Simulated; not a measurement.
**H$_{2}$ ··· C$_{3}$H$_{3}$N**

The pair of H$_{2}$ (SMILES [H][H], atoms 1–2) and C$_{3}$H$_{3}$N (SMILES C=CC#N, atoms 3–9), both closed shells, in one local arrangement (a lower one may exist), relaxed at PBE0-D4/def2-TZVP:

```xyz
9
angstrom
H -0.5263 -1.6848 -4.4199
H -0.4836 -1.4008 -3.7297
C 0.2212 0.2768 2.1989
C 0.2202 0.8960 1.0228
C -0.0453 0.2201 -0.2014
N -0.2562 -0.3069 -1.2034
H 0.0169 -0.7836 2.2818
H 0.4283 0.8248 3.1094
H 0.4248 1.9583 0.9414
```

Program: an electronic-structure code. Basis: def2-TZVPPD, with def2-QZVPPD for the basis limit. Cores are frozen in the correlated methods. B3LYP uses VWN-RPA correlation. Extrapolation: Hartree–Fock as exp(−7.88 √X), correlation as X^−2.97. Interaction energies count from these two fragments, frozen as in the pair, with the counterpoise correction; negative means bound.

(1) What is the interaction energy by CCSD(T) at an estimated basis limit (MP2 extrapolated from triple and quadruple zeta, plus CCSD(T) − MP2 in triple zeta)? (To be estimated.)

(2) Which atoms make the shortest contact between the fragments?

No T1 diagnostic of these runs exceeds 0.014. The restricted Hartree–Fock reference is unstable towards an unrestricted one at one or more of these structures.

Answers

(1) The calculation gives: -2.6 kJ/mol. Hartree–Fock alone gives -0.7 kJ/mol at the basis limit. It counts from the two fragments frozen as in the pair.

The same quantity by other methods in triple zeta, and each one's difference from that estimate:
| method | E_int (kJ/mol) | difference |
| --- | --- | --- |
| PBE-D4 | -3.4 | -0.8 |
| revPBE-D4 | -2.9 | -0.3 |
| BLYP-D4 | -2.2 | 0.4 |
| r2SCAN-D4 | -1.4 | 1.2 |
| B97M-V | -2.6 | -0.1 |
| PBE0-D4 | -3.1 | -0.5 |
| B3LYP-D4 | -2.5 | 0.0 |
| HSE06-D4 | -3.1 | -0.5 |
| wB97X-V | -2.5 | 0.0 |
| wB97M-V | -2.2 | 0.3 |
| B2PLYP | -1.8 | 0.8 |
| HF | -0.7 | 1.9 |
| MP2 | -2.5 | 0.1 |
| CCSD | -2.1 | 0.4 |
| CCSD(T) | -2.4 | 0.2 |
Differences are method less estimate.

(2) H2 and N6, 2.76 Å apart.

Basis-set superposition shift (counterpoise-corrected less uncorrected): CCSD(T) 0.5; MP2 0.5; HF 0.1; PBE0-D4 0.1; wB97M-V 0.2 kJ/mol.

For scale, one of the runs: CCSD(T)/def2-TZVPPD, 233 basis functions, launched by `dft run in.yaml --threads 4 --pin off --events-out ev --progress --plain --max-ram 9574MiB`. The run took 18 s on 4 CPU threads of an Intel Xeon 6975P-C (shared host), with 4.7 GiB of host memory at its peak.
